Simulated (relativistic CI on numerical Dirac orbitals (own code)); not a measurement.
Calculated at this level of theory: Dirac-Coulomb-Breit CI, separate exchange-only KLI orbitals for each configuration, model QED (radiative potential, 1s self-energy scaled to tabulated hydrogen-like ionisation energies), unscaled Slater integrals (own radial code, finite nucleus).

CI space (outside the closed core [Kr]): 4d10 4f14 5s, 4d10 4f14 5p, 4d10 4f14 5d, 4d10 4f13 5s2, 4d10 4f14 5f, 4d10 4f13 5s 5p, 4d10 4f14 5g, 4d10 4f13 5s 5d, 4d10 4f14 6s, 4d9 4f14 5s2, 4d10 4f14 6p, 4d10 4f13 5s 5f, 4d10 4f14 6d, 4d9 4f14 5s 5p, 4d10 4f13 5s 6s, 4d10 4f14 6f, 4d10 4f14 7s. Double excitations out of closed p, d and f shells are left out; levels of such configurations are missing from the list, as are those of other unlisted configurations, and high levels can miss mixing partners.

At this charge energies of transitions that change n are usually good to better than 1 %, and those within a shell (Δn = 0) to a few per cent.

Outline of the computed level scheme of Es XXXIX. Lowest level of each configuration: 4d10 4f14 5s 2S_1/2 at 0.000 eV; 4d10 4f14 5p 2P°_1/2 at 83.665 eV; 4d10 4f13 5s2 2F°_7/2 at 240.288 eV; 4d10 4f13 5s 5p 4D_7/2 at 313.798 eV; 4d10 4f14 5d 2D_3/2 at 333.027 eV; 4d10 4f14 5f 2F°_5/2 at 512.409 eV; 4d10 4f13 5s 5d 4P°_5/2 at 567.777 eV.

Some strong electric-dipole decays among the lowest 45 levels: 4d10 4f13 5s 5d 4H°_11/2 → 4d10 4f13 5s 5p 2G_9/2 (1.6e+12 s⁻¹); 4d10 4f14 5d 2D_3/2 → 4d10 4f14 5p 2P°_1/2 (1.6e+12 s⁻¹); 4d10 4f13 5s 5d 2P°_3/2 → 4d10 4f13 5s 5p 2D_5/2 (1.5e+12 s⁻¹); 4d10 4f13 5s 5p 2F_5/2 → 4d10 4f13 5s2 2F°_5/2 (1.4e+12 s⁻¹); 4d10 4f13 5s 5p 2F_7/2 → 4d10 4f13 5s2 2F°_7/2 (1.4e+12 s⁻¹); 4d10 4f13 5s 5p 2G_7/2 → 4d10 4f13 5s2 2F°_5/2 (1.3e+12 s⁻¹); 4d10 4f13 5s 5d 4H°_7/2 → 4d10 4f13 5s 5p 4G_5/2 (1.3e+12 s⁻¹); 4d10 4f13 5s 5p 2G_9/2 → 4d10 4f13 5s2 2F°_7/2 (1.3e+12 s⁻¹).

LS names give the leading component of a level, which can be under half, so a name can repeat, a term be missing and a line seem to break the LS rules.

The calculation behind this took 1.1 s on one thread of Arm Neoverse V2. The host was shared with other jobs, which can slow a run.
